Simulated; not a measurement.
The numbers below are computed, except where a source is named.
Kinetic energies: the exact non-interacting value of the Kohn-Sham orbitals and orbital-free approximations, in hartree. Species: N3+ [He] 2s2; As [Ar] 3d10 4s2 4p3; Hf26+ [Kr] 4d10; In2+ [Kr] 4d10 5s1; Mg [Ne] 3s2. Level of theory: non-relativistic Kohn-Sham, LDA (Slater exchange, Perdew-Wang correlation), spin-polarised, spherical densities, point nucleus (a radial shooting solver on a logarithmic mesh with Libxc functionals). Every spin shell is full or empty, so the densities are truly spherical. Functionals are evaluated on that one density, not self-consistently.

functional,N3+,As,Hf26+,In2+,Mg
exact,50.5257,2230.50,14013.0,5733.10,198.540
Thomas-Fermi,45.160,2094.6,13319,5428.0,182.76
von Weizsacker,45.378,1063.7,5292.8,2396.2,131.18
TF + vW,90.538,3158.2,18612,7824.2,313.94
TF + vW/9,50.202,2212.8,13907,5694.3,197.34
TF + vW/5,54.236,2307.3,14378,5907.2,209.00
LC94,50.217,2229.8,14007,5737.0,198.61
APBEK,50.231,2231.6,14012,5740.2,198.89
revAPBEK,50.624,2236.7,14033,5750.5,199.72
Perdew 92,50.212,2213.0,13908,5694.8,197.36
Thakkar,50.317,2219.0,13903,5700.7,198.39
LKT,76.293,2731.5,16413,6840.4,265.87
PG1,72.631,2626.6,15891,6603.3,253.48
DePristo-Kress,49.541,2227.5,13980,5727.9,198.25
Ernzerhof,51.193,2220.8,13943,5710.4,198.82

Run times: 5 timed runs behind this took 0.14 to 0.33 s of wall time each (median 0.3 s), on one thread (processor not recorded).
